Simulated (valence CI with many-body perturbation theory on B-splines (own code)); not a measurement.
**E1 line list for Fm⁸⁵⁺**

Computed by relativistic CI+MBPT: five valence electrons over a frozen Dirac-Fock core [Ne], radial functions for each j: 9 s, 9 p, 8 d, 6 f, 3 g, 1 h, with the one-electron correlation potential Σ1, the two-electron term Σ2, the three-electron term Σ3, Breit, model QED; selected CI, second order for the rest (own B-spline code, finite nucleus).

The last digits are not significant, and no measured levels were compared; by estimate large intervals hold to a few tenths of a per cent, small ones and those within an open d or f shell to about a per cent. Among the levels kept, up to 620 cm⁻¹ of a level comes from second order outside the variational space, and about a tenth of that is noise between levels of different J, which matters for small intervals.

Lines 51 to 100 of 225 in falling wavelength, among levels below 199.11 Ry, chosen from the strongest by gf and those to the six lowest levels. Wavelengths and rates use the calculated energies. Electric multipoles are in the length gauge, E1 and E2 with the static RPA response of the core. Weak lines are less certain than strong ones. Lines between different terms over intervals too small for the method are left out, as are lines whose strength nearly cancels. The highest levels of a list are the least certain.

Levels are named by their leading jj configuration (3d3/2^4 stands for four electrons in 3d with j = 3/2), which in mixed levels can hold well under half, so a name can repeat and another be missing. Letters in brackets count levels of one name in rising energy.

| λ vac (nm) | Upper | Lower | A (s⁻¹) | S (a.u.) with core polarisation | S without |
| --- | --- | --- | --- | --- | --- |
| 3.890 | (3s^2 3p1/2 3d3/2^2) J=5/2 | (3s^2 3p1/2 3p3/2 3d3/2) J=7/2 | 8.23e+10 | 1.43e-02 | 1.45e-02 |
| 3.884 | (3s^2 3p1/2 3d3/2 3d5/2) J=5/2 [b] | (3s^2 3p1/2 3p3/2 3d5/2) J=7/2 [b] | 7.06e+10 | 1.23e-02 | 1.24e-02 |
| 3.863 | (3s 3p1/2^2 3p3/2 3d3/2) J=3/2 [b] | (3s^2 3p1/2 3p3/2 3d3/2) J=3/2 [b] | 4.25e+10 | 4.84e-03 | 4.89e-03 |
| 3.858 | (3s^2 3p1/2 3p3/2 3d3/2) J=3/2 [a] | (3s^2 3p1/2 3p3/2^2) J=3/2 | 3.79e+10 | 4.30e-03 | 4.35e-03 |
| 3.832 | (3s 3p1/2^2 3p3/2 3d3/2) J=3/2 [b] | (3s^2 3p1/2 3p3/2 3d3/2) J=1/2 [a] | 4.00e+10 | 4.44e-03 | 4.49e-03 |
| 3.824 | (3s 3p1/2^2 3d3/2^2) J=5/2 | (3s^2 3p1/2 3d3/2^2) J=5/2 | 3.74e+10 | 6.19e-03 | 6.27e-03 |
| 3.816 | (3s^2 3p1/2 3d3/2^2) J=5/2 | (3s^2 3p1/2 3p3/2 3d3/2) J=3/2 [b] | 1.32e+10 | 2.17e-03 | 2.20e-03 |
| 3.796 | (3s 3p1/2^2 3p3/2 3d5/2) J=7/2 [a] | (3s^2 3p1/2 3p3/2 3d5/2) J=7/2 [a] | 1.15e+10 | 2.48e-03 | 2.51e-03 |
| 3.784 | (3s^2 3p1/2 3d3/2 3d5/2) J=9/2 | (3s^2 3p1/2 3p3/2 3d5/2) J=7/2 [b] | 6.17e+09 | 1.65e-03 | 1.67e-03 |
| 3.778 | (3s 3p1/2^2 3d3/2^2) J=5/2 | (3s 3p1/2^2 3p3/2 3d3/2) J=3/2 [b] | 4.88e+10 | 7.79e-03 | 7.88e-03 |
| 3.776 | (3s 3p1/2^2 3p3/2 3d5/2) J=7/2 [b] | (3s^2 3p1/2 3p3/2 3d5/2) J=9/2 | 8.61e+10 | 1.83e-02 | 1.85e-02 |
| 3.772 | (3s^2 3p1/2 3p3/2 3d3/2) J=3/2 [b] | (3s^2 3p1/2 3p3/2^2) J=5/2 | 7.52e+10 | 7.97e-03 | 8.06e-03 |
| 3.763 | (3s^2 3p1/2 3d3/2 3d5/2) J=3/2 [a] | (3s^2 3p1/2 3p3/2 3d5/2) J=5/2 [b] | 1.16e+10 | 1.22e-03 | 1.23e-03 |
| 3.743 | (3s 3p1/2^2 3p3/2 3d3/2) J=3/2 [b] | (3s^2 3p1/2 3p3/2 3d3/2) J=5/2 [a] | 5.32e+10 | 5.51e-03 | 5.58e-03 |
| 3.726 | (3s 3p1/2^2 3p3/2^2) J=1/2 | (3s^2 3p1/2 3p3/2^2) J=3/2 | 1.61e+07 | 8.24e-07 | 8.34e-07 |
| 3.715 | (3s^2 3p1/2 3p3/2 3d3/2) J=5/2 [a] | (3s^2 3p1/2 3p3/2^2) J=3/2 | 1.32e+09 | 2.01e-04 | 2.03e-04 |
| 3.703 | (3s^2 3p1/2 3p3/2 3d3/2) J=7/2 | (3s^2 3p1/2 3p3/2^2) J=5/2 | 5.71e+09 | 1.15e-03 | 1.16e-03 |
| 3.699 | (3s^2 3p1/2 3d3/2^2) J=5/2 | (3s^2 3p1/2 3p3/2 3d3/2) J=5/2 [a] | 8.09e+09 | 1.21e-03 | 1.22e-03 |
| 3.670 | (3s 3p1/2^2 3p3/2 3d3/2) J=3/2 [a] | (3s 3p1/2^2 3p3/2^2) J=5/2 | 3.82e+10 | 3.73e-03 | 3.77e-03 |
| 3.648 | (3s^2 3p1/2 3d3/2 3d5/2) J=5/2 [a] | (3s^2 3p1/2 3p3/2 3d5/2) J=3/2 [a] | 1.50e+10 | 2.15e-03 | 2.17e-03 |
| 3.644 | (3s^2 3p1/2^2 3d3/2) J=3/2 | (3s^2 3p1/2^2 3p3/2) J=3/2 | 2.66e+10 | 2.54e-03 | 2.57e-03 |
| 3.639 | (3s 3p1/2^2 3p3/2 3d3/2) J=1/2 [b] | (3s^2 3p1/2 3p3/2 3d3/2) J=3/2 [b] | 1.35e+11 | 6.44e-03 | 6.51e-03 |
| 3.636 | (3s 3p1/2^2 3d3/2^2) J=1/2 | (3s 3p1/2^2 3p3/2 3d3/2) J=1/2 [b] | 7.21e+10 | 3.42e-03 | 3.46e-03 |
| 3.632 | (3s^2 3p1/2 3p3/2 3d3/2) J=1/2 [a] | (3s^2 3p1/2 3p3/2^2) J=3/2 | 1.38e+10 | 6.54e-04 | 6.60e-04 |
| 3.608 | (3s 3p1/2^2 3p3/2 3d3/2) J=3/2 [b] | (3s^2 3p1/2 3p3/2 3d3/2) J=3/2 [a] | 1.74e+10 | 1.61e-03 | 1.63e-03 |
| 3.606 | (3s 3p1/2^2 3p3/2 3d5/2) J=3/2 [b] | (3s^2 3p1/2 3p3/2 3d5/2) J=5/2 [a] | 2.29e+10 | 2.12e-03 | 2.14e-03 |
| 3.604 | (3s^2 3p1/2 3p3/2 3d3/2) J=3/2 [b] | (3s^2 3p1/2 3p3/2^2) J=3/2 | 3.43e+08 | 3.17e-05 | 3.24e-05 |
| 3.588 | (3s^2 3p1/2 3d3/2^2) J=1/2 | (3s^2 3p1/2 3p3/2 3d3/2) J=1/2 [b] | 4.07e+10 | 1.86e-03 | 1.88e-03 |
| 3.587 | (3s 3p1/2^2 3p3/2 3d5/2) J=7/2 [b] | (3s^2 3p1/2 3p3/2 3d5/2) J=7/2 [a] | 3.94e+10 | 7.18e-03 | 7.26e-03 |
| 3.551 | (3s 3p1/2^2 3d3/2^2) J=3/2 | (3s 3p1/2^2 3p3/2 3d3/2) J=3/2 [a] | 3.25e+10 | 2.87e-03 | 2.90e-03 |
| 3.541 | (3s 3p1/2^2 3d3/2^2) J=5/2 | (3s 3p1/2^2 3p3/2 3d3/2) J=7/2 | 2.04e+10 | 2.68e-03 | 2.71e-03 |
| 3.519 | (3s 3p1/2^2 3p3/2 3d3/2) J=7/2 | (3s 3p1/2^2 3p3/2^2) J=5/2 | 1.41e+10 | 2.43e-03 | 2.46e-03 |
| 3.461 | (3s 3p1/2^2 3p3/2 3d3/2) J=5/2 [b] | (3s^2 3p1/2 3p3/2 3d3/2) J=7/2 | 3.35e+10 | 4.11e-03 | 4.16e-03 |
| 3.437 | (3s 3p1/2^2 3d3/2^2) J=1/2 | (3s 3p1/2^2 3p3/2 3d3/2) J=3/2 [b] | 3.06e+10 | 1.22e-03 | 1.24e-03 |
| 3.412 | (3s^2 3p1/2 3d3/2 3d5/2) J=7/2 [a] | (3s^2 3p1/2 3p3/2 3d5/2) J=7/2 [a] | 8.21e+09 | 1.29e-03 | 1.30e-03 |
| 3.403 | (3s^2 3p1/2 3d3/2 3d5/2) J=9/2 | (3s^2 3p1/2 3p3/2 3d5/2) J=9/2 | 3.16e+10 | 6.15e-03 | 6.21e-03 |
| 3.378 | (3s 3p1/2^2 3d3/2^2) J=5/2 | (3s 3p1/2^2 3p3/2 3d3/2) J=5/2 [a] | 1.62e+10 | 1.85e-03 | 1.86e-03 |
| 3.309 | (3s 3p1/2^2 3p3/2 3d3/2) J=5/2 [b] | (3s^2 3p1/2 3p3/2 3d3/2) J=5/2 [a] | 1.48e+10 | 1.58e-03 | 1.60e-03 |
| 3.297 | (3s^2 3p1/2 3d3/2^2) J=3/2 | (3s^2 3p1/2 3p3/2 3d3/2) J=5/2 [b] | 2.40e+10 | 1.70e-03 | 1.72e-03 |
| 3.242 | (3s^2 3p1/2 3p3/2 3d3/2) J=1/2 [b] | (3s^2 3p1/2 3p3/2^2) J=1/2 | 7.54e+09 | 2.54e-04 | 2.58e-04 |
| 3.229 | (3s^2 3p1/2 3p3/2 3d3/2) J=5/2 [b] | (3s^2 3p1/2 3p3/2^2) J=5/2 | 7.65e+09 | 7.63e-04 | 7.72e-04 |
| 3.186 | (3s^2 3p1/2 3p3/2 3d3/2) J=3/2 [c] | (3s^2 3p1/2 3p3/2^2) J=1/2 | 3.38e+09 | 2.16e-04 | 2.18e-04 |
| 3.181 | (3s^2 3p1/2 3d3/2 3d5/2) J=5/2 [c] | (3s^2 3p1/2 3p3/2 3d5/2) J=7/2 [b] | 1.25e+10 | 1.19e-03 | 1.21e-03 |
| 3.105 | (3s^2 3p1/2 3p3/2 3d3/2) J=5/2 [b] | (3s^2 3p1/2 3p3/2^2) J=3/2 | 1.62e+09 | 1.44e-04 | 1.45e-04 |
| 3.005 | (3s^2 3p1/2 3p3/2 3d3/2) J=3/2 [c] | (3s^2 3p1/2 3p3/2^2) J=5/2 | 1.56e+10 | 8.36e-04 | 8.48e-04 |
| 2.943 | (3s^2 3p1/2 3p3/2 3d3/2) J=1/2 [b] | (3s^2 3p1/2 3p3/2^2) J=3/2 | 1.84e+10 | 4.63e-04 | 4.68e-04 |
| 2.897 | (3s^2 3p1/2 3p3/2 3d3/2) J=3/2 [c] | (3s^2 3p1/2 3p3/2^2) J=3/2 | 1.88e+09 | 9.02e-05 | 9.18e-05 |
| 2.894 | (3s^2 3p1/2 3d3/2 3d5/2) J=7/2 [b] | (3s^2 3p1/2 3p3/2 3d5/2) J=9/2 | 1.09e+10 | 1.04e-03 | 1.06e-03 |
| 2.196 | (3s 3p1/2^2 3p3/2 3d5/2) J=3/2 [a] | (3s^2 3p1/2 3p3/2 3d3/2) J=3/2 [c] | 7.61e+10 | 1.59e-03 | 1.60e-03 |
| 2.170 | (3s 3p1/2^2 3p3/2 3d5/2) J=3/2 [a] | (3s^2 3p1/2 3p3/2 3d3/2) J=1/2 [b] | 4.17e+10 | 8.42e-04 | 8.48e-04 |

Time and hardware: the calculation behind this took 5 min (wall time) on one thread of Arm Neoverse N1. The host was shared, so the time is rough.
